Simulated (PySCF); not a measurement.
# Debugging a PySCF script (NaAt)

```python
from pyscf import gto, dft

mol = gto.M(
    atom='Na 0 0 0; At 0 0 3.208',
    basis='def2-svpd',
    ecp={'At': 'def2-svpd'},
    charge=0,
    spin=0,
    verbose=4,
)
mf = dft.RKS(mol, xc='pw91')
mf = mf.sfx2c1e()
mf.kernel()
mf.dip_moment()
print('orbital energies (hartree):', mf.mo_energy[..., max(0, mol.nelec[1]-3):mol.nelec[0]+3].round(4))
```

```bash
$ OMP_NUM_THREADS=1 python input.py
```

The log, shortened:

```
[earlier lines left out]
    J. P. Perdew, J. A. Chevary, S. H. Vosko, K. A. Jackson, M. R. Pederson, D. J. Singh, and C. Fiolhais.,  Phys. Rev. B 46, 6671 (1992)
    J. P. Perdew, J. A. Chevary, S. H. Vosko, K. A. Jackson, M. R. Pederson, D. J. Singh, and C. Fiolhais.,  Phys. Rev. B 48, 4978 (1993)
radial grids:
    Treutler-Ahlrichs [JCP 102, 346 (1995); DOI:10.1063/1.469408] (M4) radial grids

becke partition: Becke, JCP 88, 2547 (1988); DOI:10.1063/1.454033
pruning grids: <function nwchem_prune>
grids dens level: 3
symmetrized grids: False
atomic radii adjust function: <function treutler_atomic_radii_adjust>
small_rho_cutoff = 0

******** <class 'pyscf.x2c.sfx2c1e.SpinFreeX2CHelper'> ********
approx = 1e
xuncontract = 1
Set gradient conv threshold to 3.16228e-05
Initial guess from minao.
Traceback (most recent call last):
  File "input.py", line 13, in <module>
    mf.kernel()
  File "<string>", line 2, in kernel
  File "pyscf/scf/hf.py", line 2099, in scf
    kernel(self, self.conv_tol, self.conv_tol_grad,
  File "pyscf/scf/hf.py", line 131, in kernel
    h1e = mf.get_hcore(mol)
          ^^^^^^^^^^^^^^^^^
  File "pyscf/x2c/sfx2c1e.py", line 93, in get_hcore
    hcore = self.with_x2c.get_hcore(mol)
            ^^^^^^^^^^^^^^^^^^^^^^^^^^^^
  File "pyscf/x2c/sfx2c1e.py", line 172, in get_hcore
    raise NotImplementedError
NotImplementedError
```

Which setting is at fault, why, and what does a mended input give?

The spin-free X2C (on): spin-free X2C needs an all-electron basis and cannot be joined with a core potential. With this edit
```diff
- mf = mf.sfx2c1e()
```
the run finishes: E(SCF) = -424.875836 Eh, 11 cycles, μz(SCF) = -9.88 D.

Stability towards an unrestricted solution was not tested. The bond length is a typed value, not an optimised one.
